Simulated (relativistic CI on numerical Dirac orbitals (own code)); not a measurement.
# Fr¹⁴⁺: sensitivity of the levels to the model

Base calculation: Dirac-Coulomb-Breit CI, orbitals from a KLI potential per configuration, model QED, unscaled Slater integrals.

Configurations in the expansion (outside the closed core [Kr] 4d10 4f14): 5s2.5p6.5d5, 5s2.5p6.5d4.5f, 5s2.5p5.5d6, 5s2.5p6.5d4.6s, 5s2.5p6.5d4.6p, 5s.5p6.5d6, 5s2.5p6.5d3.5f.6s, 5s2.5p6.5d3.6s.6p, 5s2.5p6.5d4.7s, 5s2.5p6.5d3.6s2, 5s2.5p6.5d2.5f.6s2, 5s2.5p6.5d2.6s2.6p, 5s2.5p6.5d2.6s2.7s, 5p6.5d7, 5p5.5d8. Double excitations out of closed p, d and f shells are left out; levels of such configurations are missing from the list, as are those of other unlisted configurations, and high levels can miss mixing partners.

The lowest level and the first level of each name with at least 55 % of one term (blank where a level has no safe partner in the second run):

```tsv
Level	Base (cm⁻¹)	Shift (cm⁻¹)
5s2.5p6.5d5 6S_5/2	0	0
5s2.5p6.5d5 2I_11/2	96818	-30970
5s2.5p6.5d5 4D_1/2	101376	-47102
5s2.5p6.5d5 2I_13/2	106337	-40489
5s2.5p6.5d5 2G_7/2	121751	
5s2.5p6.5d5 4F_5/2	123226	-48550
5s2.5p6.5d5 2G_9/2	146322	
5s2.5p6.5d5 2H_11/2	160251	-79648
5s2.5p6.5d5 2P_3/2	173518	-34323
5s2.5p6.5d5 2P_1/2	200848	-61654
5s2.5p6.5d4.6s 6D_3/2	557750	
5s2.5p6.5d4.6s 6D_5/2	574275	
5s2.5p6.5d4.6s 4H_11/2	627179	
5s2.5p6.5d4.6s 4H_13/2	633637
```

At this charge energies of transitions that change n are usually good to better than 1 %, and those within a shell (Δn = 0) to a few per cent. Terms inside the open d or f shell come out 10 to 20 % too wide with unscaled integrals. Levels and lines within the n = 5 or 6 shells can be off by up to 10 % or somewhat more, and those that change n by about 2 %, since core polarisation is missing.

**Question.** One thing was changed in a second run, which moved the levels as shown. Which?
A. one mean potential for all configurations
B. QED terms removed
C. Breit term removed
D. non-relativistic limit
E. configuration mixing switched off

**Answer.** D. Non-relativistic limit. Without relativity the fine structure collapses and s electrons lose their extra binding.

LS names give the leading component of a level, which can be under half, so a name can repeat, a term be missing and a line seem to break the LS rules.

Of two timed runs behind this, the shorter needed 1.5 s of wall time and the longer 2.4 s, on one thread of Intel Xeon Platinum 8375C (Ice Lake). The hosts were shared, so the times are rough.
